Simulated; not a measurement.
Series diradicals and antiaromatic rings, computed as singlets and as triplets. Isolated molecules, 0 K electronic values unless said otherwise. One relaxed conformer stands for each flexible species; it need not be the lowest. Strings in code marks are SMILES.

Quantity: adiabatic spin-state energy, in kcal/mol. The DFT solution of `[c]1cc[c]cc1` and `C1=C[CH+]C=C1` is unstable or spin-contaminated; the geometry comes from it.

Level 1: r2SCAN/cc-pVTZ // B3LYP-D3(BJ)/def2-TZVP
Level 2: r2SCAN0/cc-pVTZ // B3LYP-D3(BJ)/def2-TZVP

```json
[
 {"species": "`[c]1cc[c]cc1`: multiplicity 3 minus multiplicity 1", "level 1": "-12.9", "level 2": "-27.1"},
 {"species": "`[CH2]S[CH2]`: multiplicity 3 minus multiplicity 1", "level 1": "21.0", "level 2": "15.8"},
 {"species": "`B1C=CC=C1`: multiplicity 3 minus multiplicity 1", "level 1": "13.7", "level 2": "13.6"},
 {"species": "`C1=CC=C1`: multiplicity 3 minus multiplicity 1", "level 1": "-1.06", "level 2": "-1.98"},
 {"species": "`C1=C[CH+]C=C1`: multiplicity 3 minus multiplicity 1", "level 1": "-16.5", "level 2": "-17.6"}
]
```
